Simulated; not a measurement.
Values are calculated unless marked as measured or tabulated.
Species: the protactinium ion Pa+. Configuration: [Rn] 5f2 7s2. Level of theory: scalar-relativistic Kohn-Sham, PBE, spin-polarised, spherical densities, finite nucleus; open shells are filled with parallel spins first (spin-orbit coupling, left out, can overturn this in heavy ions); Fermi nuclear charge, rms radius 5.6995 fm (a radial shooting solver on a logarithmic mesh with Libxc functionals).

Unscreened Slater integrals over Kohn-Sham orbitals (eV). They are taken over the spin-up orbitals.

\begin{tabular}{lr}
integral & value \\ \hline
F0(7s,7s) & 6.5496 \\
F0(7s,5f) & 8.1226 \\
G3(7s,5f) & 0.68854 \\
F0(7s,6p) & 7.9554 \\
G1(7s,6p) & 0.81531 \\
F0(7s,6s) & 8.1490 \\
G0(7s,6s) & 0.35210 \\
F0(5f,5f) & 16.242 \\
F2(5f,5f) & 7.8989 \\
F4(5f,5f) & 5.0806 \\
F6(5f,5f) & 3.7004 \\
F0(5f,6p) & 14.286 \\
F2(5f,6p) & 6.7194 \\
G2(5f,6p) & 5.0291 \\
G4(5f,6p) & 3.6155 \\
F0(5f,6s) & 16.132 \\
G3(5f,6s) & 5.4948 \\
F0(6p,6p) & 13.282 \\
F2(6p,6p) & 7.2685 \\
F0(6p,6s) & 14.478 \\
G1(6p,6s) & 9.0602 \\
F0(6s,6s) & 16.241 \\
\end{tabular}

Derived for the open shells (J is the average intra-shell exchange parameter used in DFT+U). 5f: F4/F2 = 0.643, F6/F2 = 0.468, J = (286 F2 + 195 F4 + 250 F6)/6435 = 0.6488 eV.

Cost: the calculation behind this took 0.33 s on one thread (processor not recorded).
